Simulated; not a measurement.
Ra26+, 62 electrons, occupied as [Kr] 4d10 4f14 5s2 (the NIST ground configuration). Method: Dirac Kohn-Sham, LDA (Slater exchange, Perdew-Wang correlation), spin-unpolarised, spherical densities, point nucleus; computed with a radial shooting solver on a logarithmic mesh with Libxc functionals. Some entries of the table are withheld. Estimate them.

orbital,occ.,eigenvalue (eV),<r^2> (bohr^2)
1s1/2,2,-104649.2,0.0002961
2s1/2,2,-19775.60,0.004394
2p1/2,2,(1),0.003055
2p3/2,4,(2),0.004224
3s1/2,2,-5404.497,0.02838
3p1/2,2,-5085.029,0.02559
3p3/2,4,-4382.973,0.03177
3d3/2,4,-3869.124,(3)
3d5/2,6,-3723.152,(4)
4s1/2,2,-1812.096,0.1316
4p1/2,2,-1669.831,0.1317
4p3/2,4,-1487.498,0.1591
4d3/2,4,-1258.137,0.1587
4d5/2,6,-1223.715,0.1672
4f5/2,6,-922.7470,0.1592
4f7/2,8,-913.8640,0.1631
5s1/2,2,-833.1083,0.4986
5p1/2,0,-774.2077,0.5255
5p3/2,0,-719.4686,0.6056
6s1/2,0,-484.7426,1.384

Answer. 
(1) 2p1/2 eigenvalue (eV): -19071.27
(2) 2p3/2 eigenvalue (eV): -15995.19
(3) 3d3/2 <r^2> (bohr^2): 0.02394
(4) 3d5/2 <r^2> (bohr^2): 0.02560

The calculation behind this took 0.2 s on one thread of Intel Xeon Platinum 8259CL. The host was shared, so the time is rough.
